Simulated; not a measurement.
`COc1ccc(-c2ccc(-c3ccc(-c4ccc(-c5ccc(-c6ccc(C(F)=C(F)F)cc6)o5)o4)o3)o2)cc1`. Total charge 0; triplet. Geometry r2SCAN-D4/def2-SVP, that of the neutral singlet; atoms count from 1.

```xyz
58

C    -5.730    4.978   10.035
O    -5.924    4.031    9.007
C    -4.932    3.851    8.104
C    -3.711    4.548    8.112
C    -2.757    4.282    7.131
C    -2.984    3.327    6.123
C    -1.982    3.063    5.110
C    -0.719    3.568    4.860
C    -0.227    2.904    3.706
C    -1.221    2.028    3.314
C    -1.333    1.096    2.240
C    -2.332    0.224    1.846
C    -1.850   -0.442    0.691
C    -0.585    0.063    0.449
C     0.397   -0.204   -0.550
C     1.666    0.294   -0.784
C     2.150   -0.372   -1.938
C     1.148   -1.235   -2.340
C     1.032   -2.160   -3.419
C     0.020   -3.011   -3.828
C     0.508   -3.678   -4.979
C     1.787   -3.202   -5.213
C     2.788   -3.487   -6.214
C     2.535   -4.411   -7.249
C     3.496   -4.690   -8.211
C     4.758   -4.057   -8.182
C     5.721   -4.396   -9.219
F     5.303   -5.287  -10.142
C     6.983   -3.954   -9.393
F     7.587   -3.086   -8.606
F     7.757   -4.345  -10.379
C     5.014   -3.129   -7.148
C     4.049   -2.853   -6.188
O     2.099   -2.275   -4.255
O     0.080   -1.134   -1.496
O    -0.269    0.999    1.391
O    -2.282    2.124    4.163
C    -4.217    2.637    6.130
C    -5.173    2.894    7.102
H    -5.588    5.996    9.630
H    -6.639    4.960   10.649
H    -4.861    4.720   10.667
H    -3.495    5.297    8.876
H    -1.813    4.834    7.153
H    -0.204    4.329    5.443
H     0.733    3.041    3.212
H    -3.292    0.094    2.342
H    -2.354   -1.201    0.097
H     2.172    1.048   -0.184
H     3.113   -0.245   -2.428
H    -0.948   -3.128   -3.345
H    -0.016   -4.425   -5.571
H     1.567   -4.918   -7.302
H     3.277   -5.408   -9.004
H     5.975   -2.618   -7.092
H     4.267   -2.133   -5.396
H    -4.415    1.892    5.357
H    -6.128    2.363    7.113
```

Single mean-field runs in def2-SVP are fitted with def2-universal-jkfit. At PBE0-D4/def2-SVP a singlet of charge 0 lies 1.98 eV below the triplet at the same geometry.

Estimate the Mulliken populations of the heavy atoms from the PBE0/def2-SVP orbitals of the program.


```json
{"atom": "C1", "charge (e)": "0.10", "spin (α − β)": "0.00"}
{"atom": "O2", "charge (e)": "-0.34", "spin (α − β)": "0.01"}
{"atom": "C3", "charge (e)": "0.22", "spin (α − β)": "0.06"}
{"atom": "C4", "charge (e)": "-0.10", "spin (α − β)": "-0.04"}
{"atom": "C5", "charge (e)": "-0.03", "spin (α − β)": "0.06"}
{"atom": "C6", "charge (e)": "-0.01", "spin (α − β)": "-0.05"}
{"atom": "C7", "charge (e)": "0.20", "spin (α − β)": "0.17"}
{"atom": "C8", "charge (e)": "-0.08", "spin (α − β)": "-0.08"}
{"atom": "C9", "charge (e)": "-0.05", "spin (α − β)": "0.19"}
{"atom": "C10", "charge (e)": "0.15", "spin (α − β)": "-0.08"}
{"atom": "C11", "charge (e)": "0.17", "spin (α − β)": "0.27"}
{"atom": "C12", "charge (e)": "-0.05", "spin (α − β)": "-0.07"}
{"atom": "C13", "charge (e)": "-0.05", "spin (α − β)": "0.23"}
{"atom": "C14", "charge (e)": "0.16", "spin (α − β)": "0.07"}
{"atom": "C15", "charge (e)": "0.16", "spin (α − β)": "0.21"}
{"atom": "C16", "charge (e)": "-0.04", "spin (α − β)": "0.14"}
{"atom": "C17", "charge (e)": "-0.05", "spin (α − β)": "0.03"}
{"atom": "C18", "charge (e)": "0.17", "spin (α − β)": "0.28"}
{"atom": "C19", "charge (e)": "0.15", "spin (α − β)": "-0.03"}
{"atom": "C20", "charge (e)": "-0.05", "spin (α − β)": "0.22"}
{"atom": "C21", "charge (e)": "-0.07", "spin (α − β)": "-0.10"}
{"atom": "C22", "charge (e)": "0.19", "spin (α − β)": "0.24"}
{"atom": "C23", "charge (e)": "-0.01", "spin (α − β)": "-0.07"}
{"atom": "C24", "charge (e)": "-0.03", "spin (α − β)": "0.10"}
{"atom": "C25", "charge (e)": "-0.02", "spin (α − β)": "-0.07"}
{"atom": "C26", "charge (e)": "-0.04", "spin (α − β)": "0.13"}
{"atom": "C27", "charge (e)": "0.18", "spin (α − β)": "-0.06"}
{"atom": "F28", "charge (e)": "-0.21", "spin (α − β)": "0.00"}
{"atom": "C29", "charge (e)": "0.33", "spin (α − β)": "0.08"}
{"atom": "F30", "charge (e)": "-0.16", "spin (α − β)": "0.00"}
{"atom": "F31", "charge (e)": "-0.15", "spin (α − β)": "0.01"}
{"atom": "C32", "charge (e)": "-0.02", "spin (α − β)": "-0.07"}
{"atom": "C33", "charge (e)": "-0.01", "spin (α − β)": "0.10"}
{"atom": "O34", "charge (e)": "-0.28", "spin (α − β)": "0.03"}
{"atom": "O35", "charge (e)": "-0.29", "spin (α − β)": "0.05"}
{"atom": "O36", "charge (e)": "-0.28", "spin (α − β)": "0.03"}
{"atom": "O37", "charge (e)": "-0.28", "spin (α − β)": "0.01"}
{"atom": "C38", "charge (e)": "0.00", "spin (α − β)": "0.06"}
{"atom": "C39", "charge (e)": "-0.03", "spin (α − β)": "-0.04"}
```
Mulliken values depend strongly on the basis.

Where does the spin sit?

Summed by element: C 1.89, O 0.14, F 0.01, H -0.04, of 2 unpaired in all. Largest on single atoms: C18 0.28, C11 0.27, C22 0.24.

And the Mayer bond orders between heavy atoms (over 0.3, the first 40 of 44)?

C1–O2 0.95 (1.41 Å); O2–C3 1.12 (1.35 Å); C3–C4 1.29 (1.41 Å); C3–C39 1.34 (1.41 Å); C4–C5 1.40 (1.39 Å); C5–C6 1.36 (1.41 Å); C6–C7 1.10 (1.45 Å); C6–C38 1.30 (1.41 Å); C7–C8 1.46 (1.38 Å); C7–O37 1.10 (1.37 Å); C8–C9 1.26 (1.42 Å); C9–C10 1.37 (1.38 Å); C10–C11 1.17 (1.43 Å); C10–O37 1.11 (1.36 Å); C11–C12 1.31 (1.38 Å); C11–O36 1.10 (1.36 Å); C12–C13 1.34 (1.42 Å); C13–C14 1.24 (1.38 Å); C14–C15 1.29 (1.43 Å); C14–O36 1.08 (1.37 Å); C15–C16 1.21 (1.38 Å); C15–O35 1.08 (1.36 Å); C16–C17 1.40 (1.42 Å); C17–C18 1.24 (1.38 Å); C18–C19 1.24 (1.43 Å); C18–O35 1.09 (1.36 Å); C19–C20 1.30 (1.38 Å); C19–O34 1.10 (1.36 Å); C20–C21 1.31 (1.42 Å); C21–C22 1.40 (1.38 Å); C22–C23 1.14 (1.44 Å); C22–O34 1.09 (1.37 Å); C23–C24 1.31 (1.41 Å); C23–C33 1.29 (1.41 Å); C24–C25 1.44 (1.39 Å); C25–C26 1.31 (1.41 Å); C26–C27 1.05 (1.46 Å); C26–C32 1.31 (1.41 Å); C27–F28 1.04 (1.35 Å); C27–C29 1.60 (1.35 Å).
